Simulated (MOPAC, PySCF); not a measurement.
C₁₀H₈N₂, SMILES `c1cc(-c2ccncc2)ccn1` (C–C–C–C torsion 34°), neutral singlet in the gas phase. 

Cartesian coordinates (Å):
```xyz
20

C     -2.9853     0.7620    -0.3048
C     -1.6068     0.9848    -0.3180
C     -0.7357    -0.0892    -0.0767
C      0.7357     0.0892    -0.0804
C      1.3333     1.2739     0.3780
C      2.7247     1.3899     0.3546
N      3.5400     0.4294    -0.0873
C      2.9759    -0.6984    -0.5258
C      1.5970    -0.9184    -0.5423
C     -1.3236    -1.3403     0.1682
C     -2.7153    -1.4536     0.1619
N     -3.5400    -0.4294    -0.0698
H     -3.6730     1.5932    -0.4993
H     -1.2184     1.9810    -0.5383
H      0.7255     2.0903     0.7725
H      3.2006     2.3084     0.7173
H      3.6558    -1.4767    -0.8913
H      1.2001    -1.8567    -0.9344
H     -0.7072    -2.2146     0.3860
H     -3.1834    -2.4249     0.3592
```
Charge 0, multiplicity 1.

All levels are single points at this geometry (B3LYP-D3(BJ)/def2-SVP); Pople sets use spherical d functions. Orbital energies aren't observables, and empty levels follow the basis.

```
level                            HOMO (eV)  LUMO (eV)  gap (eV)  dipole (D)  vertical IE, Delta-SCF (eV)
-------------------------------  ---------  ---------  --------  ----------  ---------------------------
PBE-D3(BJ)/def2-TZVP in PySCF        -6.05      -2.71      3.34        0.00                            –
TPSSh-D3(BJ)/def2-TZVP in PySCF      -6.77      -2.24      4.53        0.00                            –
B3LYP/6-311+G** in PySCF             -7.41      -2.12      5.30        0.00                            –
B3LYP/6-31G* in PySCF                -7.04      -1.66      5.39        0.00                         8.87
BP86/6-31G* in PySCF                 -5.86      -2.45      3.41        0.00                            –
PBE/6-31G* in PySCF                  -5.74      -2.36      3.38        0.00                            –
HF/3-21G in PySCF                    -9.67       1.98     11.64        0.00                            –
PM6 in MOPAC                        -10.31      -0.89      9.42        0.00                            –
PM7 in MOPAC                        -10.35      -1.00      9.35        0.00                            –
```
